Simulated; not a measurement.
Ac69+, configuration [Ar] 3d2 (the NIST ground configuration).

Method: scalar-relativistic Kohn-Sham, r2SCAN, spin-polarised, spherical densities, finite nucleus; open shells are filled with parallel spins first (spin-orbit coupling, left out, can overturn this in heavy ions); meta-GGA in the generalised Kohn-Sham scheme; Fermi nuclear charge, rms radius 5.6697 fm; computed with a radial shooting solver on a logarithmic mesh with Libxc functionals.

Energy parts (Ry):
part                       energy
total                 -40618.8594
kinetic                48589.5599
electron-nucleus      -93027.0142
Hartree                 4299.3469
exchange-correlation    -480.7520

Orbitals (lengths in bohr, moments of r in powers of bohr):
| orbital | occ. | eigenvalue (Ry) | <r> |
|---|---|---|---|
| 1s up | 1 | -8279.695 | 0.01433 |
| 1s down | 1 | -8279.692 | 0.01433 |
| 2s up | 1 | -1852.811 | 0.05981 |
| 2s down | 1 | -1851.471 | 0.05977 |
| 2p up | 3 | -1621.249 | 0.05515 |
| 2p down | 3 | -1620.128 | 0.05511 |
| 3s up | 1 | -716.1583 | 0.1475 |
| 3s down | 1 | -714.5927 | 0.1477 |
| 3p up | 3 | -649.2969 | 0.1486 |
| 3p down | 3 | -647.7346 | 0.1488 |
| 3d up | 2 | -597.7817 | 0.1327 |
| 3d down | 0 | -595.7253 | 0.1329 |

The highest occupied level is 3d up at -8133.2 eV. Spin moment in Bohr magnetons: 2. The density falls to 0.001 e/bohr^3 at r = 0.49 bohr. For comparison, the ionisation energy in NIST's Atomic Spectra Database is 8310 eV (theoretical). In exact Kohn-Sham theory the highest level is minus the ionisation energy, but local and semilocal functionals leave it too shallow, through self-interaction and a potential that decays too fast; potentials with the right tail come closer. The electron density at the nucleus is 5.283e+06 e/bohr^3 (large components only). Summed over all electrons, <r^2> = 0.2753 bohr^2, which gives a Langevin (diamagnetic) susceptibility term of -0.218 x 10^-6 cm^3/mol.

The run behind this took 0.1 s of wall time on one thread (processor not recorded).
